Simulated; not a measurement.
All-electron calculation, scalar-relativistic Kohn-Sham, LDA (Slater exchange, Perdew-Wang correlation), spin-polarised, spherical densities, finite nucleus; open shells are filled with parallel spins first (spin-orbit coupling, left out, can overturn this in heavy ions); Fermi nuclear charge, rms radius of each element as measured or else 0.836 A^(1/3) + 0.57 fm. Program: a radial shooting solver on a logarithmic mesh with Libxc functionals. Response by self-consistent Sternheimer equations with the Hartree and adiabatic LDA kernel, the relativistic mass of each level held fixed and spin-orbit coupling left out. For heavy and open-shell atoms this level of theory can miss by tens of per cent. Rank Rf3+, Rf5+, Rf+, Rf6+, Rf2+, Rf4+, Rf (NIST ground configurations) by static dipole polarisability, largest first.

Answer. Rf 101.2, Rf+ 43.95, Rf2+ 27.25, Rf3+ 14.99, Rf4+ 4.530, Rf5+ 3.761, Rf6+ 3.206 bohr^3.

Run times: 7 timed runs behind this took 2.2 to 6.1 s of wall time each (median 2.4 s), on one thread (processor not recorded).
